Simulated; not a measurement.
Kinetic energies: the exact non-interacting value of the Kohn-Sham orbitals and orbital-free approximations, as 100 (|E| - |E exact|)/|E exact|, negative where the magnitude is too small. Species: Mg10+ [He]; Co4+ [Ar] 3d5; Ra+ [Rn] 7s1; Cs+ [Xe]. All-electron calculation, non-relativistic Kohn-Sham, exchange-only LDA, spin-polarised, spherical densities, point nucleus. Program: a radial shooting solver on a logarithmic mesh with Libxc functionals. Every spin shell is full or empty, so the densities are truly spherical. Functionals are evaluated on that one density, not self-consistently.

functional         Mg10+     Co4+      Ra+      Cs+
exact (hartree)  135.582  1373.94  23079.3  7545.16
Thomas-Fermi       -8.57    -6.49    -4.46    -5.17
von Weizsacker     0.00   -48.45   -65.74   -59.75
TF + vW           +91.43   +45.07   +29.80   +35.08
TF + vW/9          +2.54    -0.76    -0.66    -0.70
TF + vW/5         +11.43    +3.82    +2.39    +2.88
LC94               +2.06    -0.01    +0.04    +0.04
APBEK              +1.91    +0.08    +0.06    +0.09
revAPBEK           +2.80    +0.35    +0.19    +0.26
Perdew 92          +2.57    -0.75    -0.65    -0.69
Thakkar            +2.26    -0.41    -0.79    -0.63
Pearson            -2.50    -1.30    -0.80    -0.92
DePristo-Kress     +2.70    -0.09    -0.19    -0.13
Ernzerhof          +6.42    -0.32    -0.46    -0.44

Cost: 4 timed runs behind this needed 0.09 to 0.45 s of wall time each, on one thread (processor not recorded).
